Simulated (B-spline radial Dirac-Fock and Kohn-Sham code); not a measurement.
## Es³⁺: non-radiative channels of the N6 vacancy

System: the Es³⁺ ion, [Rn] 5f10.

Input of the calculation (task.json; shells as n, l, electrons):

```json
{"items": [{
  "Z": 99,
  "q": 3,
  "cfg": [[1, 0, 2], [2, 0, 2], [2, 1, 6], [3, 0, 2], [3, 1, 6], [3, 2, 10], [4, 0, 2], [4, 1, 6], [4, 2, 10], [4, 3, 14], [5, 0, 2], [5, 1, 6], [5, 2, 10], [5, 3, 10], [6, 0, 2], [6, 1, 6]],
  "A": 252,
  "rrms": 5.8505,
  "do": ["binding", "quiet", "decay"],
  "holes": ["K", "L1", "L2", "L3", "M1", "M2", "M3", "M4", "M5", "N1", "N2", "N3", "N4", "N5", "N6", "N7"]
}]}
```

Command: `python xray_run.py task.json out`

Method: independent-particle rates on relativistic LDA orbitals of the hole state (multipoles up to L = 3, Coulomb Auger matrix elements, transition energies from Dirac-Fock). Computed with a B-spline atomic structure program. Kinetic energies are configuration averages from the vacuum level; the two-hole energies are estimated from single-hole states.

```
transition  kinetic energy (eV)  width (meV)  share (%)
   N6-O2O5                15.14         20.5        2.9
   N6-O1O6                67.07         55.0        7.8
   N6-O3O4                91.48         41.8        5.9
   N6-O3O5                106.5         31.3        4.4
   N6-O2O6                149.0         52.5        7.5
   N6-O3O6                238.1         80.6       11.4
   N6-O4O6                360.7         72.3       10.3
   N6-O5O6                373.5          108       15.3
   N6-O6O6                505.4         42.2        6.0
   N6-O6O7                507.4         69.2        9.8
```

The listed channels hold 81 % of the non-radiative rate. Summed by principal shells, of 0.704 eV in all: NOO 90.6 %, NOP 9.3 %.
